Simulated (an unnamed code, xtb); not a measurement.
One start relaxed at several levels (xtb for GFN2-xTB, else the unnamed code in def2-TZVP; correlated levels with the program's default frozen cores; the unnamed code runs restricted): Se2F2, start arrangement: trans-bent.

```xyz
4

Se    -0.3708    -0.7861    -0.8274
Se     0.3708     0.7861     0.8274
F     -0.5630    -2.4987    -0.3978
F      0.5630     2.4987     0.3978
```
Charge 0, spin multiplicity 1.

MP2 started from a stationary point reached with B3LYP (VWN5)-D3(BJ)/def2-TZVP. The start has about C2h symmetry, which a relaxation tends to keep; saddle points are then followed down their imaginary modes, and whether a run stops on one can hang on numerical noise. Bonds are judged by distance (1.2 times the sum of covalent radii, 1.32 for bridging hydrogen, 1.5 where pieces are held stiffly; atoms across a flat four-ring of two O, N, S or halogen bridges, and doubly bridged s-block atoms, are not joined).

```
level                       first stationary point  lowering from it (kcal/mol)                                                               final structure  point group  F–Se bonds (Å)  Se–Se bonds (Å)  lowest mode (cm⁻¹)  rough cost (core-s, shared machine)…
-------------------  -----------------------------  ---------------------------  ----------------------------------------------------------------------------  -----------  --------------  ---------------  ------------------  -----------------------------------…
GFN2-xTB              first-order saddle, 90i cm⁻¹                         12.6  network as at the start; a twisted (dihedral 92°) chain F–Se–Se–F F[Se][Se]F           C2           1.872            2.176                 115                                    -…
B3LYP (VWN5)-D3(BJ)  first-order saddle, 130i cm⁻¹                         22.5  network as at the start; a twisted (dihedral 89°) chain F–Se–Se–F F[Se][Se]F           C2           1.791            2.211                 140                                  200…
MP2                  first-order saddle, 124i cm⁻¹                         23.4  network as at the start; a twisted (dihedral 89°) chain F–Se–Se–F F[Se][Se]F           C2           1.769            2.177                 149       700 (from a pre-relaxed start)…
```
